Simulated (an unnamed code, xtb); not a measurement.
## Relative energy of two structures of AlH2SiZn

Structure I is a doublet given by its coordinates and structure II is a doublet given by its coordinates. Both are isolated molecules in the gas phase, relaxed with BLYP-D3(BJ)/def2-SVP.

I (Å):

```xyz
5

Al   -0.1076    0.1733   -0.6093
Si   -0.1888    0.7408    1.6392
Zn    0.4707    3.2208    0.8921
H     0.3782   -0.3481   -2.0567
H     1.2403    0.3651    0.9644
```

Close contacts (Å): Al1–Si2 2.32, Si2–Zn3 2.67, Al1–H4 1.61, Al1–H5 2.08, Si2–H5 1.62.

II (Å):

```xyz
5

Al   -0.9362    0.0117    0.4324
Si   -0.3779    1.1478   -1.5253
Zn    1.5997    1.6380   -0.2089
H    -1.4546   -0.8144    1.7151
H     2.9724    2.1098    0.3979
```

Close contacts (Å): Al1–Si2 2.33, Al1–Zn3 3.08, Si2–Zn3 2.43, Al1–H4 1.61, Zn3–H5 1.57.

Energies in hartree; the thermal terms are from BLYP-D3(BJ)/def2-SVP harmonic frequencies (ideal gas, rigid rotor, one conformer each, 298.15 K, 1 atm) and include the zero-point energy:

|  | I | II |
| --- | --- | --- |
| E, CCSD(T)/def2-SVP | −2309.853721 | −2309.855996 |
| zero-point energy | 0.013292 | 0.012923 |
| H(298 K) − E | 0.019919 | 0.019663 |
| G(298 K) − E | −0.017945 | −0.017955 |

Problem. Work out ΔE, ΔE₀, ΔH and ΔG for I → II in kcal/mol (1 Eh = 627.51 kcal/mol) and the equilibrium ratio [II]/[I].

Solution. 1. ΔE = −2309.855996 − (−2309.853721) = −0.002275 Eh = −1.43 kcal/mol.
2. ΔE₀ = ΔE + ΔZPE = −0.002275 + (−0.000369) Eh = −1.66 kcal/mol.
3. ΔH = ΔE + (−0.000256) Eh = −1.59 kcal/mol.
4. ΔG = ΔE + (−0.000010) Eh = −1.43 kcal/mol, so ΔS = (ΔH − ΔG)/T = −2.2 J/(mol K).
5. kT = 0.9442 mEh, so K = [II]/[I] = exp(−ΔG/kT) = exp(+2.42) ≈ 11.

The two are too close for this level to say which is favoured. An error of 1 kcal/mol in ΔG would change K by a factor of 5.4. BLYP-D3(BJ)/def2-SVP gave ΔE the other sign. Mirror images and further conformers aren't counted.

Other levels gave ΔE = +3.9 (BLYP-D3(BJ)/def2-SVP); −1.7 (HF/def2-SVP); −4.0 (MP2/def2-SVP) kcal/mol. Open shells are spin-unrestricted. The correlated steps freeze 15 core orbitals; the last core shell of Zn is correlated, in a basis made for valence electrons. Programs: unnamed code.

The unnamed code was a development build.
